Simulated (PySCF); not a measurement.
# [Y(MeCN)]3+ at several levels of theory

Computed with PySCF 2.14.0 (density fitting, no spin-orbit coupling) at the geometry relaxed with PBE0:

```xyz
7
[Y(MeCN)]3+ (singlet)
Y     0.0000    0.0000   -0.8748
N     0.0000    0.0000    1.2182
C     0.0000    0.0000    2.4091
C    -0.0001    0.0000    3.8051
H    -1.0506    0.0000    4.1885
H     0.5252   -0.9098    4.1885
H     0.5252    0.9098    4.1885
```

```csv
level,basis,state,HOMO (eV),gap (eV),charge on Y1 (e),dipole about the centre of mass (D),largest force component (eV/Å)
PBE0,"Y def2-SVP with ECP28, N def2-SVP, C def2-SVP, H def2-SVP",singlet,-24.46,5.48,2.26,0.93,0.01
PBE0,"Y def2-TZVP with ECP28, N def2-TZVP, C def2-TZVP, H def2-TZVP",singlet,-24.42,5.47,2.39,1.02,0.67
```

Charges are Mulliken's, which hang on the basis. The relaxation used the grid (50, 194), these runs (75, 302) or, all-electron (x2c bases, spin-free X2C Hamiltonian), (99, 590).

Q: A further run in the first row's basis gives HOMO (eV) -23.35, gap (eV) 3.60, charge on Y1 (e) 2.22, dipole about the centre of mass (D) 1.49, largest force component (eV/Å) 0.93. Which level was it?
A. TPSS
B. CAM-B3LYP

A: A. The others give HOMO -25.69 eV (CAM-B3LYP).

In the first row's basis the gap widens with exact exchange: 3.6 eV for TPSS (none); 5.5 eV for PBE0 (a fixed share); 7.7 eV for CAM-B3LYP (rising or full at long range).

Timing: 4 timed runs behind this (inputs of 7 atoms) needed 4.1 to 8.8 s of wall time each, on 2 threads of Intel Xeon Platinum 8488C (Sapphire Rapids). The hosts were shared, so the times are rough.
